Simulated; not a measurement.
Computed with an electronic-structure code on PBE0-D4/def2-TZVP structures; ΔE is electronic, products minus reactants. CCSD(T)/CBS adds triple-zeta CCSD(T) − MP2 to the extrapolated MP2 energy (def2 sets, frozen cores). This one scheme is used for every species. Functionals use def2-TZVPP. HSE06 is defined as in plane-wave codes.

Consider the formal exchange of groups at a B–Si bond: `[SiH3]B1B[SiH2]1` + CH₄ → `CB1B[SiH2]1` + SiH₄.

```
             level  ΔE (kJ/mol)  difference from CCSD(T)/CBS
            PBE-D4         16.9                         -3.5
         revPBE-D4         16.1                         -4.3
          HSE06-D4         17.3                         -3.1
           ωB97X-V         14.1                         -6.3
               PBE         15.4                         -5.0
              PBE0         16.0                         -4.4
RPA@PBE/def2-TZVPP         15.3                         -5.1
       HF/def2-SVP         -1.6                        -22.0
    MP2/def2-TZVPP         23.0                          2.6
   CCSD/def2-TZVPP         14.6                         -5.8
       CCSD(T)/CBS         20.4                            0
```

Largest T1 diagnostic among the species: 0.015.

In def2-TZVPP, CCSD(T) changes the Hartree–Fock value by +18.8 kJ/mol (the triples alone add +3.0 kJ/mol) and MP2 changes it by +24.1 kJ/mol. Leaving LDA and LC-ωPBE aside and taking each functional with its dispersion term where it has one, the values, not all of them listed here, spread over 13.7 kJ/mol, from CAM-B3LYP-D4 to PBE-QIDH. LDA lies −3.9 kJ/mol from PBE without D4.

CCSD(T)/CBS has its own doubt, a few kJ/mol and more with outer-core shells, so smaller differences from it don't rank the levels.

Wall-clock times of runs on species here (5 to 10 atoms): CCSD(T)/def2-SVP single point (4 runs), 0.15 to 5 s each; PBE-D4/def2-TZVPP single point (4 runs), 0.3 to 6.5 s each; wB97X-V/def2-TZVPP single point (4 runs), 0.75 to 20 s each; PBE0-D4/def2-TZVP vibrational analysis (4 runs), 1.7 s to 4.7 min each. They ran on 2 threads of Arm Neoverse N1 or Arm Neoverse V2 (where recorded). Some hosts were shared, so the times are rough. The program was a development build.
